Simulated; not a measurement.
Cost and result up the ladder for trans-Cu(OH)2(SMe2)2 (C₄H₁₄CuO₂S₂) (23 atoms). Charge 0, multiplicity 2. Geometry: PBE-D4/def2-SVP.

```xyz
23

Cu    0.1048   -0.0181   -0.0191
O     0.5454    1.7706    0.2882
H     0.4413    2.3072   -0.5179
S    -0.4789    0.3436   -2.4228
C    -2.0084   -0.6421   -2.3419
C     0.6721   -0.9374   -3.0156
H    -1.7992   -1.4763   -1.6357
H    -2.2897   -0.9911   -3.3550
H    -2.8004    0.0218   -1.9464
H     0.6491   -1.7583   -2.2659
H     0.3761   -1.2741   -4.0286
H     1.6759   -0.4738   -3.0582
O    -0.1895   -1.8318   -0.3532
H    -0.1771   -2.3528    0.4697
S     0.2985   -0.3127    2.4558
C    -0.7616    1.1160    2.8464
C     1.9299    0.4924    2.5418
H    -0.5504    1.8784    2.0636
H    -0.5503    1.4769    3.8722
H    -1.8100    0.7670    2.7858
H     1.9170    1.3193    1.7984
H     2.1242    0.8468    3.5732
H     2.6811   -0.2715    2.2652
```

The program on 2 threads of AMD EPYC 7R13 on a shared host and a share (18 GiB) of an NVIDIA H100 80GB HBM3. Times are rough, and most runs start from the orbitals of an earlier one. PBE0-D4/def2-TZVP serves as the yardstick here, not as an exact answer. Differences are given only for rows in sets of like size (and for xTB, whose basis is part of the method), since another set adds its own error. Binding counts from free atoms at the same level (Cu doublet, O triplet, H doublet, S triplet, C triplet; other spins of the atoms weren't run), without zero-point energy or a counterpoise term.

LC-ωPBE has ω = 0.4 bohr⁻¹. Correlated methods freeze 25 core orbitals. The rows differ in basis, and correlated rows in double-zeta sets carry the largest basis error. No other spin state of charge 0 was run.

Run but left out: HF/STO-3G (⟨S²⟩ 1.80, where a pure state has 0.75).

Correlated methods converge slowly with the basis, most of all in double-zeta sets.

```
                          level  functions  wall time  binding energy per atom (eV)  difference from PBE0-D4/def2-TZVP (eV)
               PBE-D4/def2-TZVP        389        6 s                          3.70                                    0.08
            r2SCAN-D4/def2-TZVP        389        6 s                          3.65                                    0.03
                  MP2/def2-TZVP        389      6.5 s                          3.47                                   -0.15
               PBE0-D4/def2-SVP        221        7 s                          3.65                                       –
          LDA (SPW92)/def2-TZVP        389      7.5 s                          4.18                                    0.56
PBE0-D4/def2-TZVP (with forces)        389        9 s                          3.62                                    0.00
              BLYP-D4/def2-TZVP        389       10 s                          3.62                                    0.00
                PBE-D4/def2-SVP        221       11 s                          3.74                                       –
LC-ωPBE/def2-TZVP (with forces)        389       12 s                          3.57                                   -0.04
               CCSD(T)/def2-SVP        221       27 s                          3.42                                       –
```
